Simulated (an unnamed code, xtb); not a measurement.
Pulling on the C4–H6 bond in C2H7B (SMILES BCC) (multiplicity 1 held, fragments rigid). Energies count from the point at 1.097 Å.
Geometry at that point (charge 0, multiplicity 1):
| atom | x (Å) | y (Å) | z (Å) |
|---|---|---|---|
| B | -0.7451 | 1.0097 | 0.7393 |
| H | -1.0555 | 1.2698 | 1.8631 |
| H | -1.1425 | 1.7179 | -0.1381 |
| C | 0.2045 | -0.1837 | 0.4538 |
| C | 0.3821 | -0.6374 | -0.9973 |
| H | -0.0317 | -1.0298 | 1.1103 |
| H | 1.1699 | 0.1762 | 0.8572 |
| H | 0.6743 | 0.1982 | -1.6362 |
| H | -0.5510 | -1.0392 | -1.3976 |
| H | 1.1427 | -1.4149 | -1.0944 |

```
level                                  energy at R = 3.509 Å (kcal/mol)  cost
-------------------------------------  --------------------------------  ----
GFN2-xTB                                                         119.93     -
R-HF/cc-pVDZ                                                     177.76     -
U-HF/cc-pVDZ                                                      83.93     -
R-MP2/cc-pVDZ                                                    141.66     -
U-MP2/cc-pVDZ                                                    104.79     -
R-SCS-MP2/cc-pVDZ                                                135.28     -
U-SCS-MP2/cc-pVDZ                                                105.88     -
R-CCSD(T)/cc-pVDZ                                                 91.24     -
U-CCSD(T)/cc-pVDZ                                                104.59     -
CASSCF(2,2)/cc-pVDZ                                               95.35     -
SC-NEVPT2 on CASSCF(2,2)/cc-pVDZ                                 103.10    ×1
FIC-NEVPT4(SD) on CASSCF(2,2)/cc-pVDZ                            104.02    ×1
FIC-MRCISD on CASSCF(2,2)/cc-pVDZ                                103.31     -
FIC-MRCISD+Q on CASSCF(2,2)/cc-pVDZ                              104.21    ×3
```

The rows run from 83.93 (U-HF/cc-pVDZ) to 177.76 kcal/mol (R-HF/cc-pVDZ). In cc-pVDZ the value moves R-HF 177.76, R-MP2 141.66, R-CCSD(T) 91.24, a shift of -86.53 from R-HF to R-CCSD(T). The R-CCSD(T) value is a failure of the method and not the bond's true energy: at so long a bond the closed-shell reference breaks down and the perturbative triples overshoot, leaving it well below U-CCSD(T) (104.59) and FIC-MRCISD+Q (104.21).

Restricted levels (R-, RO-) in cc, def2 and unpolarised 6-31G sets keep to the state of the molecule at rest. U- levels take the lowest unrestricted solution at each point, which mixes spins at long bonds. Active spaces are followed from a long bond inwards. Curves can end on different states.

Correlated levels freeze the cores.

Doubts at one or more of the structures used: a restricted determinant that unrestricted orbitals would lower (R-HF/cc-pVDZ, R-MP2/cc-pVDZ, R-SCS-MP2/cc-pVDZ, R-CCSD(T)/cc-pVDZ); a spin-contaminated determinant (U-HF/cc-pVDZ, U-MP2/cc-pVDZ, U-SCS-MP2/cc-pVDZ, U-CCSD(T)/cc-pVDZ); other coupled-cluster roots lie near (R-CCSD(T)/cc-pVDZ); T1 above 0.05 (R-CCSD(T)/cc-pVDZ).

Run with the unnamed code with Gaussian orbitals; xtb for the GFN methods. Values without a source in brackets are computed. The GFN methods have no spin term and hold the electronic entropy of 300 K.

Costs are rough ratios of core time to FIC-NEVPT4(SD) on CASSCF(2,2)/cc-pVDZ (about 2.2 s over the structures, on one shared machine); a dash marks a level with no comparable run of its own.
